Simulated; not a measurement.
Results of a calculation; reference values are marked as such.
Cr III, configuration [Ar] 3d4 (the NIST ground configuration). Code: a radial shooting solver on a logarithmic mesh with Libxc functionals. Model: scalar-relativistic Kohn-Sham, BLYP, spin-polarised, spherical densities, finite nucleus; open shells are filled with parallel spins first; Fermi nuclear charge, rms radius 3.6452 fm.

Normalised radial functions P(r) = r R(r), r in bohr:

r,3s down,3p up,4s up
0.003535,0.0879,0.0021,0.0300
0.004603,0.1110,0.0034,0.0378
0.005994,0.1390,0.0056,0.0474
0.007805,0.1722,0.0091,0.0587
0.01016,0.2102,0.0149,0.0717
0.01323,0.2516,0.0241,0.0858
0.01723,0.2930,0.0387,0.0999
0.02244,0.3286,0.0613,0.1120
0.02922,0.3488,0.0953,0.1188
0.03804,0.3402,0.1448,0.1157
0.04954,0.2864,0.2133,0.0972
0.06451,0.1721,0.3018,0.0580
0.08399,-0.0087,0.4047,-0.0040
0.1094,-0.2401,0.5047,-0.0830
0.1424,-0.4709,0.5682,-0.1611
0.1854,-0.6120,0.5462,-0.2068
0.2415,-0.5589,0.3879,-0.1834
0.3144,-0.2487,0.0711,-0.0697
0.4094,0.2701,-0.3627,0.1126
0.5331,0.8137,-0.7940,0.2859
0.6942,1.1430,-1.0654,0.3419
0.9039,1.1178,-1.0706,0.2078
1.177,0.8136,-0.8418,-0.0904
1.533,0.4429,-0.5187,-0.4316
1.996,0.1751,-0.2437,-0.6630
2.599,0.0472,-0.0824,-0.6814
3.384,0.0078,-0.0184,-0.5038
4.406,0.0007,-0.0024,-0.2635
5.737,0.0000,-0.0002,-0.0919
7.471,0.0000,0.0000,-0.0194

3s down: eigenvalue -92.208 eV, 2 radial nodes at r = 0.0831, 0.360 bohr, <r> = 0.900 bohr, 90 % of the charge inside 1.35 bohr. 3p up: eigenvalue -67.609 eV, 1 radial node at r = 0.330 bohr, <r> = 0.955 bohr, 90 % of the charge inside 1.47 bohr. 4s up (empty): eigenvalue -19.149 eV, 3 radial nodes at r = 0.0828, 0.350, 1.10 bohr, <r> = 2.64 bohr, 90 % of the charge inside 3.87 bohr.

Cost: the calculation behind this took 0.18 s of wall time on one thread (processor not recorded).
